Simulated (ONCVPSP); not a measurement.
neptunium: one change to an ONCV potential, before and after

ONCVPSP 4.0.1 input, shortened (lines: element, Z, core and valence counts, functional; n l f; lmax; l rc ep ncon nbas qcut; lloc lpopt rc5 dvloc0; l nproj debl; icmod fcfact rcfact), PBE, scalar-relativistic:

```
  Np 93.00   13    5        4      upf
    1    0    2.00
    2    0    2.00
    2    1    6.00
    3    0    2.00
    3    1    6.00
    3    2   10.00
    4    0    2.00
    4    1    6.00
    4    2   10.00
    4    3   14.00
    5    0    2.00
    5    1    6.00
    5    2   10.00
    5    3    3.50
    6    0    2.00
    6    1    6.00
    6    2    1.50
    7    0    2.00
    3
    0    2.05    0.00    3    6    5.50
    1    1.95    0.00    4    9    4.20
    2    2.75    0.00    4    7    3.30
    3    1.25    0.00    4    7    9.30
    4    5    1.10    3.00
    0    2    0.60
    1    1    0.80
    2    2    0.60
    3    1    0.90
    1    0.75    0.00
```

All-electron outer shells of the reference configuration (PBE, scalar-relativistic, ld1.x):

```csv
shell,level (eV),outermost node (bohr),outermost maximum (bohr)
5d,-106.83,0.42,0.78
6s,-51.40,0.76,1.31
6p,-25.07,0.87,1.58
5f,-5.85,0.43,1.00
7s,-4.50,1.70,3.38
6d,-2.67,1.04,2.29
```

Change: all radii but the core radius scaled by about 1.33 (s 2.72, p 2.60, d 3.66, f 1.66 bohr); local potential polynomial inside 1.46 bohr (lpopt 5, dvloc0 3 Ha).

Cutoffs: the cutoffs (Ha) at which the residual kinetic energy of the hardest occupied pseudo-wave falls to 1 and 0.1 mHa per electron; they do not see the model core or the augmentation charge, which bear on the density cutoff. Errors are all-electron minus pseudo energies relative to the spin-unpolarised reference configuration.

Q: How do hardness, ghosts and transferability respond?

A: The potential gets softer (103 Ha and 129 Ha → 38 Ha and 43 Ha); the bound ghost in p, s disappears; the lowest positive-energy flag moves from d at 57.9 eV to s at 18.3 eV; the number of tests with a reliable result goes from 3 to 4; of the 3 tests that both files solve, the error grows in 0 and shrinks in 3 by more than 15 % and 0.3 meV (median size 47.1 → 9.3 meV). A larger radius leaves more room for a smooth pseudo-wave, so fewer plane waves are needed. That the errors move this way runs against the usual rule that smaller radii transfer better.

```csv
quantity,base,changed
"cutoff, loose",103 Ha,38 Ha
"cutoff, tight",129 Ha,43 Ha
loose cutoff by channel,"s 11 Ha, p 27 Ha, d 5.0 Ha, f 103 Ha","s 7.9 Ha, p 4.9 Ha, d 4.4 Ha, f 38 Ha"
bound ghosts,"s, p",none
GHOST(+) flags under 300 eV,d at 57.9 eV,"s at 18.3 eV, d at 26.6 eV"
tests with a reliable result,3 of 4,4 of 4
"error for 5f4 6s2 6p6 6d1 7s2, meV [ΔE -1.32 eV]",-50,-15
"error for 5f4 6s2 6p6 6d1 7s1, meV [ΔE 5.50 eV]",-47,-9.3
"error for 5f4 6s2 6p6 6d1 7s0, meV [ΔE 17.75 eV]",-46,-8.8
"rms error of d²Exc/dni dnj with the model core, mHa",0.75,1.55
```

 A true bound ghost makes a file unfit for plane-wave use even where its test errors are small: the radial tests pick states by their node count and pass the ghost by.

Of two timed runs behind this, the shorter needed 6.3 s of wall time and the longer 7.3 s, on one thread (processor not recorded).
